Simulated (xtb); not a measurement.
xtb input:

```bash
xtb mol.xyz --gfn 2 --sp --chrg 1 --uhf 0
```
mol.xyz:
```
1

Rb     0.00000000     0.00000000     0.00000000
```

Problem. Which total energy does the run end on?

Solution. 0.20245 Eh (GFN2-xTB).
